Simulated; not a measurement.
Reactions of `C=CN=CS`.

Gas-phase electronic energies from the program, PBE0-D4/def2-TZVP geometries. CCSD(T)/CBS is the MP2 limit (def2-TZVPP, def2-QZVPP) plus CCSD(T) − MP2 in def2-TZVPP, frozen cores. This one scheme is used for every species, atoms too. For atomizations the MP2-based limit and the directly extrapolated one differ by several kJ/mol either way, and by 10 to 25 for some Ge, Se and Sn compounds, so smaller differences from it don't rank the levels. Double bonds are as drawn, so ΔE can hold a change between cis and trans. DFT in def2-TZVPP. No spin–orbit coupling; open shells (•) take unrestricted orbitals. Spin–orbit coupling would lower the free atoms: a little for C, S. Bonds to Se are less sure, by a few kJ/mol each and by 10 to 20 or more in all where they break to atoms, as the def2 sets lack core-valence functions. Scalar relativity is left out up to krypton. One conformer a species, not always the lowest.

```tsv
reaction	PBE0-D4 (kJ/mol)	r2SCAN-D4 (kJ/mol)	ωB97X-V (kJ/mol)	CCSD(T)/CBS(def2) (kJ/mol)
`C=C/N=C/S` + H₂Se → `C=C/N=C\[SeH]` + H₂S	6	4	4	1
`C=C/N=C/S` → `CC(=N)C=S`	-10	-8	-17	-22
`C=C/N=C/S` → `NC1=CSC1`	-9	9	-6	0
`C=C/N=C/S` → 3 C• + 5 H• + N• + S•	4009	3981	3968	3949
`C=C/N=C/S` + `OB(O)Cl` → `C=COB(O)Cl` + `N=CS`	38	38	29	36
`C=C/N=C/S` → `CC1=NCS1`	-34	-22	-38	-28
`C=C/N=C/S` → `C1=NCCS1`	-89	-79	-92	-84
`C=C/N=C/S` → `C#CSCN`	84	86	80	72
`C=C/N=C/S` → `CC1N=C1S`	55	61	48	62
`C=C/N=C/S` → `C=NC(C)=S`	-14	-15	-19	-17
```

Largest T1 diagnostic: 0.017, for `C=NC(C)=S`.

Wall times of runs on species here (3 to 10 atoms): PBE0-D4/def2-TZVPP single point (14 runs), 0.25 to 10 s each; wB97X-V/def2-TZVPP single point (14 runs), 0.45 to 28 s each; PBE0-D4/def2-TZVP relaxation (14 runs), 0.6 to 71 s each; PBE0-D4/def2-TZVP vibrational analysis (8 runs), 2.9 s to 4 min each. They ran on 2 to 4 threads of various AMD EPYC and Arm Neoverse processors (where recorded). Some hosts were shared, so the times are rough. The program was a development build.
